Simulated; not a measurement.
`C[O][Sn][Br]` + `[CH3][Cd][OH]` → `C[O][Sn][OH]` + `[CH3][Cd][Br]`  (redistribution)

Program: an electronic-structure code. Geometries: PBE0-D4/def2-TZVP. ΔE: electronic, gas phase. CCSD(T)/CBS is the MP2 limit (def2-TZVPP, def2-QZVPP) plus CCSD(T) − MP2 in def2-TZVPP, frozen cores. DFT in def2-TZVPP. HSE06 is defined as in plane-wave codes. def2 core potentials past Kr. For Br, Cd, Sn outer-core shells are correlated without core-valence functions, which leaves a few kJ/mol of doubt a bond. Scalar relativity is left out up to krypton. Each species was taken in one conformer, which may not be the lowest.

`C[O][Sn][Br]`:

```xyz
7

C     0.586   -0.669   -0.193
O     0.677    0.716   -0.409
Sn   -0.538    2.201   -0.022
Br   -2.449    0.900    1.043
H     1.415   -0.996    0.443
H    -0.355   -0.957    0.287
H     0.664   -1.195   -1.150
```

`[CH3][Cd][OH]`:

Cartesian coordinates in Å:
```
C 0.094 -1.361 0.037
Cd -0.071 0.710 -0.148
O -0.247 2.655 -0.445
H -0.878 -1.828 -0.120
H 0.454 -1.618 1.033
H 0.797 -1.745 -0.703
H -0.149 3.186 0.347
```

`C[O][Sn][OH]`:

Cartesian coordinates in Å:
```
C 0.517 0.915 0.027
O -0.135 0.430 1.166
Sn -1.158 -1.260 1.329
O -0.929 -1.918 -0.525
H -0.174 1.088 -0.810
H 0.989 1.874 0.263
H 1.308 0.238 -0.324
H -0.417 -1.368 -1.125
```

`[CH3][Cd][Br]`:

Cartesian coordinates in Å:
```
C -0.048 0.403 -0.828
Cd 0.061 -0.514 1.058
Br 0.187 -1.575 3.238
H -0.902 0.007 -1.378
H -0.164 1.479 -0.704
H 0.866 0.200 -1.386
```

```
           level  ΔE (kcal/mol)
          PBE-D4          -10.4
       r2SCAN-D4          -12.3
      r2SCAN0-D4          -13.8
        HSE06-D4          -12.5
          r2SCAN          -12.3
         r2SCAN0          -13.8
           BHLYP          -14.6
CCSD(T)/def2-SVP          -13.9
```

Problem. What does CCSD(T)/CBS give? (Best estimate.)

Solution. Computed: -12.9 kcal/mol. The listed levels differ from it by 2.5, 0.6, -0.9, 0.4, 0.6, -0.9, -1.7, -1.0 kcal/mol.

Largest T1 diagnostic among the species: 0.017.

In def2-TZVPP, CCSD(T) changes the Hartree–Fock value by +4.8 kcal/mol (the triples alone add +0.7 kcal/mol) and MP2 changes it by +5.6 kcal/mol. From PBE to PBE0 (25 % exact exchange), in def2-TZVPP and without D4, ΔE moves by −2.2 kcal/mol.

CCSD(T)/CBS has its own doubt, a few kJ/mol and more with outer-core shells, so smaller differences from it don't rank the levels.

Wall-clock times of runs on species here (6 to 8 atoms): PBE-D4/def2-TZVPP single point (4 runs), 0.9 to 2.5 s each on 2 to 4 threads; HSE06-D4/def2-TZVPP single point, 1.4 s on 2 threads; r2SCAN-D4/def2-TZVPP single point (4 runs), 1.5 to 4.1 s each on 2 to 4 threads; MP2/def2-QZVPP single point (3 runs), 6.5 s each on 2 to 4 threads; CCSD(T)/def2-QZVPP single point, 24 s on one NVIDIA H100 GPU, with 2 threads; CCSD(T)/def2-TZVPP single point (4 runs), 8.5 to 56 s each on 2 to 4 threads, plus one NVIDIA H100 GPU for one of the runs. They ran on various AMD EPYC and Arm Neoverse processors (where recorded). Some hosts and some GPUs were shared, and the program was a development build.
